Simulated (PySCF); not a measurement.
PySCF was given this input:
```python
from pyscf import gto, scf

mol = gto.M(
    atom='''
N    -0.086498    0.075458   -1.050137
P    -0.008500    0.019146    0.475972
''',
    basis='cc-pvdz',
    charge=0,
    spin=2,
    verbose=3,
)

mf = scf.UHF(mol)
mf.kernel()
g = mf.nuc_grad_method()
grad = g.kernel()
```

What does this run give for the dipole moment, total energy, HOMO energy?


| Property | Value |
|---|---|
| dipole moment | 0.45 D |
| total energy | -395.0355 Eh |
| HOMO energy | -8.10 eV |

These values belong to the triplet set by `spin=2`, not to PN's singlet ground state. The UHF solution is strongly spin-contaminated (⟨S²⟩ = 2.39, against 2 for a pure triplet) and isn't shown to be the lowest triplet.
